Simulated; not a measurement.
Computed with an electronic-structure code on PBE0-D4/def2-TZVP structures; ΔE is electronic, products minus reactants. CCSD(T)/CBS adds triple-zeta CCSD(T) − MP2 to the extrapolated MP2 energy (def2 sets, frozen cores). This one scheme is used for every species. DFT in def2-TZVPP. B3LYP here is the variant with VWN-RPA as its local correlation; programs differ in this. Each species was taken in one conformer, which may not be the lowest.

Reaction (ligand exchange at the Si–S bond): `CS[SiH2][SiH2]N` + HCl → `N[SiH2][SiH2]Cl` + CH₃SH

| level | ΔE (kJ/mol) |
| --- | --- |
| PBE0-D4 | -29.2 |
| B3LYP | -44.5 |
| HF/def2-QZVPP | -56.5 |
| CCSD/CBS(def2) | -36.3 |

Question: What does CCSD(T)/CBS give? (Estimate.)

Answer: The calculation gave: -32.3 kJ/mol. The listed levels differ from it by 3.1, -12.2, -24.2, -4.0 kJ/mol.

Largest T1 diagnostic among the species: 0.011.

In def2-TZVPP, CCSD(T) changes the Hartree–Fock value by +23.4 kJ/mol (the triples alone add +4.0 kJ/mol) and MP2 changes it by +24.6 kJ/mol. The D4 term adds +11.0 kJ/mol with B3LYP and +6.4 kJ/mol with PBE0; it sums over pairs of atoms, weighted by their polarisabilities, and B3LYP, whose exchange is more repulsive, gets the larger term.

CCSD(T)/CBS has its own doubt, a few kJ/mol and more with outer-core shells, so smaller differences from it don't rank the levels.

Wall times of runs on species here: PBE0-D4/def2-TZVP relaxation (4 runs), 0.65 to 92 s each. They ran on 2 to 4 threads of various AMD EPYC, Arm Neoverse and Intel Xeon processors (where recorded), plus one NVIDIA H100 GPU for one of the runs. Some shared hosts and GPUs; development build.
